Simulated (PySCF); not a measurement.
Compound: C3H10B4.
Geometry (PBE0-D3(BJ)/def2-SVP, Å), atoms numbered from 1 in this order:
```xyz
17
C3H10B4 angstrom
C     -1.0335   -0.6704    0.2341
B     -1.2847    0.4586    1.2266
B      0.7439    0.8578   -0.5742
B     -0.0493    1.6623    0.7993
B      0.4062   -0.0039    0.9412
C      0.0194   -0.4844   -0.7045
H     -1.4025   -1.6869    0.4089
H     -1.9353    0.4354    2.2337
H      1.7902    1.1766   -1.0675
H      0.3070    2.6329    1.4040
H      1.1730   -0.5460    1.6840
C      0.5680   -1.6328   -1.4979
H      0.3863   -2.6032   -1.0108
H      1.6462   -1.5197   -1.6762
H      0.0770   -1.6547   -2.4838
H     -1.3907    1.6617    0.6720
H     -0.0496    1.9160   -0.5287
```

Definitions: NICS(0) = −σiso at the ring centroid; NICS(1) = −σiso and NICS(1)zz = −σzz at ±1 Å along the ring normal z. Level: GIAO KT2/pcSseg-1 (PySCF, non-relativistic, gas phase) on the PBE0-D3(BJ)/def2-SVP geometry, one conformer.

Ring bond lengths (Å): C1–B2 1.524, B2–B5 1.776, B5–C1 1.737; C1–B5 1.737, B5–C6 1.757, C6–C1 1.423; B2–B4 1.777, B4–B5 1.733, B5–B2 1.776; B3–B4 1.778, B4–B5 1.733, B5–B3 1.776; B3–B5 1.776, B5–C6 1.757, C6–B3 1.531.

Question: What do the NICS probes read (ppm)?

Answer: 
```
    ring                      type  NICS(0)  NICS(1), two faces  NICS(1)zz, two faces  rms pucker (Å)  centre to ring atoms, mean (Å)
C1–B2–B5  3-membered ring with 2 B    -41.3       -11.1 / -16.2         -24.9 / -17.7            0.00                            0.97
C1–B5–C6    3-membered ring with B    -45.3       -11.4 / -15.7         -27.0 / -20.4            0.00                            0.95
B2–B4–B5  3-membered ring with 3 B    -39.7       -10.5 / -16.2         -23.5 / -14.8            0.00                            1.02
B3–B4–B5  3-membered ring with 3 B    -39.6       -16.2 / -10.3         -14.9 / -22.9            0.00                            1.02
B3–B5–C6  3-membered ring with 2 B    -41.7       -10.3 / -16.0         -23.3 / -17.1            0.00                            0.97
```

Question: What do they say, and how far can they be read as aromaticity?

Answer: 
- C1–B2–B5: mean NICS(1)zz -21.3 ppm, shielded. C1, B2, B5 have four or more neighbours; no verdict on aromaticity is drawn. The two faces differ by 7.2 ppm, so no symmetry operation interchanges them. NICS(0) lies 28 ppm below the mean NICS(1).
- C1–B5–C6: mean NICS(1)zz -23.7 ppm, shielded. C1, B5, C6 have four or more neighbours, so the value isn't read as a sign of a π ring current. The two faces differ by 6.6 ppm, so no symmetry operation interchanges them. NICS(0) lies 32 ppm below the mean NICS(1).
- B2–B4–B5: mean NICS(1)zz -19.2 ppm, shielded. B2, B4, B5 have four or more neighbours; no verdict on aromaticity is drawn. The two faces differ by 8.7 ppm, so no symmetry operation interchanges them. NICS(0) lies 26 ppm below the mean NICS(1).
- B3–B4–B5: mean NICS(1)zz -18.9 ppm, shielded. B3, B4, B5 have four or more neighbours, and the NICS criterion for π rings isn't applied. The two faces differ by 8.0 ppm, so no symmetry operation interchanges them. NICS(0) lies 26 ppm below the mean NICS(1).
- B3–B5–C6: mean NICS(1)zz -20.2 ppm, shielded. B3, B5, C6 have four or more neighbours, and the NICS criterion for π rings isn't applied. The two faces differ by 6.2 ppm, so no symmetry operation interchanges them. NICS(0) lies 29 ppm below the mean NICS(1).

Question: What is the mean of the two in-plane components of NICS at the second NICS(1) probe listed for ring B3–B4–B5, 1 Å off the ring?

Answer: The isotropic value is a third of the trace: (3 × -10.3 − (-22.9))/2 = -4.0 ppm.

Question: How do the values depend on the level or the medium?

Answer: 
```csv
level,"NICS(0), C1–B2–B5","mean NICS(1)zz, C1–B2–B5","NICS(0), C1–B5–C6","mean NICS(1)zz, C1–B5–C6","NICS(0), B2–B4–B5","mean NICS(1)zz, B2–B4–B5"
"KT2/pcSseg-1, gas",-41.3,-21.3,-45.3,-23.7,-39.7,-19.2
"PBE0/pcSseg-1, gas",-42.7,-21.9,-46.9,-24.4,-40.8,-19.5
```

The geometry is the same throughout.

Wall-clock times with 17 atoms in the input: PBE0/pcSseg-1 NMR shielding, 26 s; KT2/pcSseg-1 NMR shielding, 29 s. They ran on one thread of Intel Xeon Platinum 8488C. This isn't a like-for-like benchmark. The hosts were shared with other jobs, which can slow a run.
